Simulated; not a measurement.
## Abstraction of Cl: SiH2(SiH3)Cl + SnCl3 → SiH3(SiH2) + SnCl4

Species: SiH2(SiH3)Cl, singlet; SnCl3 `[Cl][Sn]([Cl])[Cl]`, doublet; SiH3(SiH2), doublet; SnCl4 `[Cl][Sn]([Cl])([Cl])[Cl]`, singlet. A radical takes Cl: the energy is the difference in strength between the Si–Cl bond broken and the Sn–Cl bond made.

Shapes, held fixed at every level: PBE0-D4/def2-TZVP. Programs: an electronic-structure code. Electronic energies: no zero-point or thermal term.

Task: Estimate ΔE of this reaction.

Result: The highest level, CCSD(T)/def2-TZVPP, gives ΔE = +87.8 kJ/mol; the levels span +73.8 to +111.6. The column of differences is taken from that level and isn't an error. No measured value is set beside it here. Open shells run unrestricted. For atoms past krypton def2 sets carry core potentials with scalar relativity. Outer-core shells of Sn are correlated, in sets that cover them unevenly. Core time is wall time times threads, on shared x86 and Arm servers, and rough.

| level | kind | ΔE (kJ/mol) | less CCSD(T)/def2-TZVPP | core time (sum over the molecules) |
| --- | --- | --- | --- | --- |
| HF/def2-TZVPP | Hartree–Fock | +84.4 | -3.4 | – |
| SPW92/def2-TZVPP | LDA | +111.6 | +23.8 | 21 s |
| PBE-D4/def2-TZVPP | GGA | +105.4 | +17.6 | 32 s |
| r2SCAN-D4/def2-TZVPP | meta-GGA | +97.7 | +9.9 | 69 s |
| wB97M-V/def2-TZVPP | range-separated hybrid | +103.3 | +15.5 | 2.6 min |
| CCSD(T)/def2-SVP | coupled cluster or CI | +74.6 | -13.2 | 41 s |
| CCSD/def2-SVP | coupled cluster or CI | +73.8 | -14.0 | – |
| CCSD(T)/def2-TZVPP | coupled cluster or CI | +87.8 | 0.0 | 6 min |

Run times: 27 timed runs behind this (inputs of 4 to 8 atoms) took 0.9 to 95 s of wall time each (median 4.2 s), on 2 to 4 threads of Arm Neoverse V1 or Arm Neoverse V2 (where recorded). For example: CCSD(T)/def2-SVP single point (4 runs), 1.2 to 3.6 s each; PBE0-D4/def2-TZVP vibrational analysis (3 runs), 42 to 85 s each. The times give a sense of scale, and aren't a controlled comparison. Some hosts were shared, so the times are rough. The program was a development build.
